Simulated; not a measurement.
Reactions of CH7Cl2NSi2 (`C[SiH](Cl)N[SiH2]Cl`).

Computed with an electronic-structure code on PBE0-D4/def2-TZVP structures; ΔE is electronic, products minus reactants. CCSD(T)/CBS adds triple-zeta CCSD(T) − MP2 to the extrapolated MP2 energy (def2 sets, frozen cores). This one scheme is used for every species. Functionals use def2-TZVPP. For Ge outer-core shells are correlated without core-valence functions, which leaves a few kJ/mol of doubt a bond. Scalar relativity is left out up to krypton. Each species was taken in one conformer, which may not be the lowest.

```csv
reaction,MP2/CBS(def2) (kJ/mol),ωB97M-V (kJ/mol),ωB97X-V (kJ/mol)
`C[SiH](Cl)N[SiH2]Cl` + `CCN` → `CCN[SiH2]Cl` + `C[SiH](N)Cl`,0,0,0
`C[SiH](Cl)N[SiH2]Cl` + `BO[CH2][AlH2]` → `BOC[SiH2]Cl` + `C[SiH](Cl)[NH][AlH2]`,-47,-45,-46
`C[SiH](Cl)N[SiH2]Cl` + `[NH2][GeH2][Cl]` → `Cl[SiH2][NH][GeH2][Cl]` + `C[SiH](N)Cl`,0,1,1
`C[SiH](Cl)N[SiH2]Cl` + `CBN` → `C[SiH2]N[SiH2]Cl` + `CB(N)Cl`,24,23,21
`C[SiH](Cl)N[SiH2]Cl` + `BNCC` → `BN(CC)[SiH2]Cl` + `C[SiH](N)Cl`,19,22,22
`C[SiH](Cl)N[SiH2]Cl` + `N[SiH2]F` → `F[SiH2]N[SiH2]Cl` + `C[SiH](N)Cl`,4,4,3
```

(1) Give the CCSD(T)/CBS values in the same order. (Best estimate.)

Largest T1 diagnostic: 0.014, for `BO[CH2][AlH2]`.

Results:

(1) Computed: 1, -47, 0, 23, 21, 3 kJ/mol.

Wall times of runs on species here: PBE0-D4/def2-TZVP vibrational analysis (11 runs), 43 s to 4.1 min each. They ran on 2 to 4 threads of various AMD EPYC, Arm Neoverse and Intel Xeon processors (where recorded), plus one NVIDIA H100 GPU for one of the runs. Some shared hosts and GPUs; development build.
